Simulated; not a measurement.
Ideal-gas functions of CH₄BNO₂ (`NB1OCO1`) at 400 K and 1 bar, from a frequency run at PBE0-D4/def2-TZVP.

Molar mass 72.86 g/mol, point group C2v (symmetry number 2), electronic degeneracy 1, moments of inertia 38.421, 102.634, 137.744 u Å². Harmonic wavenumbers (cm⁻¹, unscaled): 230, 320, 330, 442, 658, 682, 853, 945, 987, 1105, 1141, 1152, 1215, 1423, 1502, 1553, 1650, 3050, 3111, 3656, 3758.

Use S(trans) = R[1.5 ln M + 2.5 ln T − 1.1517]; rotational temperatures θ = 24.2544 K / I; S(rot) = R[ln(√π/σ · √(T³/θAθBθC)) + 1.5]; for each mode x = 1.438777 ν̃/T, S = R[x/(eˣ − 1) − ln(1 − e⁻ˣ)] and H = RT x/(eˣ − 1); 1 cm⁻¹ = 0.0119627 kJ/mol; R = 8.31446 J/(mol·K).

Task: By hand: the entropy, in J/(mol·K).

Result: Translation 168.4. Rotation: θ = 0.6313, 0.2363, 0.1761 K, giving 101.3. Vibration, mode by mode: 10.12, 7.59, 7.36, 5.28, 2.86, 2.67, 1.64, 1.26, 1.12, 0.79, 0.71, 0.69, 0.57, 0.31, 0.24, 0.21, 0.15, 0.00, 0.00, 0.00, 0.00, in all 43.6. Electronic 0.0. Sum 313.3 J/(mol·K).

Task: By hand: H − E and G − E in kJ/mol, counted from the electronic energy.

Result: Zero-point energy ½ × 29763 × 0.0119627 = 178.0; thermal vibration 11.0; translation, rotation and pV give 4 RT = 13.3. H − E = 202.3 kJ/mol, and G − E = 202.3 − 400 × 313.3/1000 = 77.0 kJ/mol.

Vibration gives 14 % of the entropy. The sum counts one conformer and one mirror image; others add a mixing term.

Wall-clock times of runs on this molecule (9 atoms): PBE0-D4/def2-TZVP relaxation, 18 s; PBE0-D4/def2-TZVP vibrational analysis, 1.8 min. They ran on 2 threads of Arm Neoverse V2. The hosts were shared, so the times are rough. The program was a development build.
